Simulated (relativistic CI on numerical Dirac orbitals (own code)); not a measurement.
## Sensitivity of the levels of Ts67+ to α and to the nuclear radius

Method of calculation: Dirac-Coulomb-Breit CI, separate exchange-only KLI orbitals for each configuration, derivatives by finite differences, unscaled Slater integrals, QED left out (own radial code, finite nucleus).

CI space (outside the closed core [Ar] 3d10 4p6 4d10): 4s2.4f4, 4s2.4f3.5s, 4s2.4f2.5s2, 4s2.4f3.5p, 4s2.4f2.5s.5p, 4s.4f3.5s2, 4f4.5s2. Levels of other configurations are missing.

With x = (α/α₀)² − 1 an excitation energy changes as ω = ω₀ + qx; K = 2q/ω₀ is the relative enhancement. Terms are leading LS components, so labels can repeat. The field-shift factor is F = δν/δ⟨r²⟩ for the transition from the lowest level.

Lowest level 4s2.4f4 3H_4.

```tsv
Level	ω₀ (cm⁻¹)	q (cm⁻¹)	K	F (GHz/fm²)
4s2.4f4 3F_2	67736	-638.4	-0.0189	5.65
4s2.4f4 3P_0	220549	8861	0.0804	25.8
4s2.4f4 5I_5	401917	412000	2.05	225
4s2.4f4 5I_4	438161	407200	1.86	227
4s2.4f4 5F_1	457799	413300	1.81	230
4s2.4f4 3K_6	462984	409400	1.77	232
4s2.4f4 3L_7	468079	400400	1.71	229
4s2.4f4 3M_8	470909	393700	1.67	227
4s2.4f4 3G_3	474826	408700	1.72	231
4s2.4f4 5G_2	480963	410200	1.71	232
4s2.4f4 3F_3	491288	412600	1.68	234
4s2.4f4 3P_2	509640	415300	1.63	237
4s2.4f4 3I_5	532377	408200	1.53	238
```

At this charge energies of transitions that change n are usually good to better than 1 %, and those within a shell (Δn = 0) to a few per cent.
